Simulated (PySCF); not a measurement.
## NQR parameters of [OsCp(CO)2(CNH)]+ ([NH+]#[C-]->[Os+2]1234(<-[C-]#[O+])(<-[C-]#[O+])<-[cH]5[cH]->1[cH]->2[cH-]->3[cH]->45, [C₈H₆NO₂Os]+)

Bonds: Os1-C2, Os1-C3, Os1-C4, Os1-C5, Os1-C6, Os1-C12, Os1-C14, Os1-C16, C2-C3, C2-C6, C3-C4, C4-C5, C5-C6, C12-O13, C14-O15, C16-N17. C2 carries H7; C3 carries H8; C4 carries H9; C5 carries H10; C6 carries H11; N17 carries H18.

Total charge +1.

Calculated values (PySCF 2.14 with density-fitted X2C routines): field gradients with picture change, PBE0/pcSseg-1 (x2c-TZVPall-2c with s functions decontracted on Os), 2c X2C, spin–orbit coupling included (SNSO), gas phase, Gaussian nuclear model, PBE0-D3(BJ)/def2-SVP geometry.

Quadrupole moments (barn): 17O -0.02558, 14N 0.02044.

**Question.** Give Vzz, the asymmetry η and eQq/h.

**Answer.** 
| nucleus | atoms | Vzz (au) | η | eQq/h (MHz) |
| --- | --- | --- | --- | --- |
| 17O | O13/O15 | -0.225 | 0.83 | 1.35 |
| 14N | N17 | 0.195 | 0.49 | 0.93 |

**Question.** What do the heavy atoms' gradients become without picture change?

**Answer.** 
| atoms | with picture change | without |
| --- | --- | --- |
| Os1 | 2.704 | 2.382 |

Vzz in au. Without picture change the untransformed operator acts on decoupled orbitals, whose amplitude near the nucleus is too large, though p and d parts of opposite sign can make the total fall.

Time and hardware: the PySCF run behind this (18 atoms in its input) took 20 min (wall time) on one thread of Arm Neoverse V1, with a peak memory of 2.8 GiB. The host was shared with other jobs.
